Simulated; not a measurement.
Reactions of `C[O][Al]([F])[SH]`.

Gas-phase electronic energies from the program, PBE0-D4/def2-TZVP geometries. CCSD(T)/CBS adds triple-zeta CCSD(T) − MP2 to the extrapolated MP2 energy (def2 sets, frozen cores). Small cases extrapolate CCSD(T) itself. Open shells (•) are unrestricted, without spin–orbit coupling. Spin–orbit coupling would lower the free atoms: a little for Al, C, F, O, S. Elements past krypton have def2 core potentials. For In outer-core shells are correlated without core-valence functions, so the limit isn't a true one: a few kJ/mol of doubt a bond, and 10 to 20 or more in all where bonds break to atoms. One conformer a species, not always the lowest. Close contacts that the SMILES don't draw, and that count in the energies: H···Al 2.02 Å in `B[NH][Al]([F])[SH]`.

Order these by ΔE at CCSD(T)/CBS, lowest first. (An estimate is asked.)
A. `C[O][Al]([F])[SH]` + silanol → `C[O][Al]([F])[O][SiH3]` + H₂S
B. `C[O][Al]([F])[SH]` + `BCOC` → `BC[O][Al]([F])[SH]` + dimethyl ether
C. `C[O][Al]([F])[SH]` + H₂ → `C[O][AlH][SH]` + H–F
D. `C[O][Al]([F])[SH]` → Al• + C• + F• + 4 H• + O• + S•
E. `C[O][Al]([F])[SH]` + `BNC=C=C` → `B[NH][Al]([F])[SH]` + `C=C=COC`
F. `C[O][Al]([F])[SH]` + `[F][In]([SH])[SH]` → `[F][Al]([SH])[SH]` + `C[O][In]([F])[SH]`
G. `C[O][Al]([F])[SH]` → `C[O][Al][SH]`• + F•
H. `C[O][Al]([F])[SH]` + ethane → `C[CH2][Al]([SH])[O]C` + H–F

A (-43.9 kJ/mol), B (+1.1 kJ/mol), E (+69.6 kJ/mol), F (+89.3 kJ/mol), C (+161.3 kJ/mol), H (+189.2 kJ/mol), G (+668.7 kJ/mol), D (+3419.5 kJ/mol).

Largest T1 diagnostic: 0.018, for Al•.

Extrapolated directly: `C[O][Al]([F])[SH]` → Al• + C• + F• + 4 H• + O• + S•.

Wall-clock times of runs on species here (2 to 15 atoms): PBE0-D4/def2-TZVP relaxation (19 runs), 0.15 s to 1.8 min each on 2 to 4 threads, plus one NVIDIA H100 GPU for 3 of the runs; PBE0-D4/def2-TZVP vibrational analysis (14 runs), 0.15 s to 3.3 min each on 2 to 4 threads. They ran on various AMD EPYC, Arm Neoverse and Intel Xeon processors (where recorded). Some hosts and some GPUs were shared, and the program was a development build.
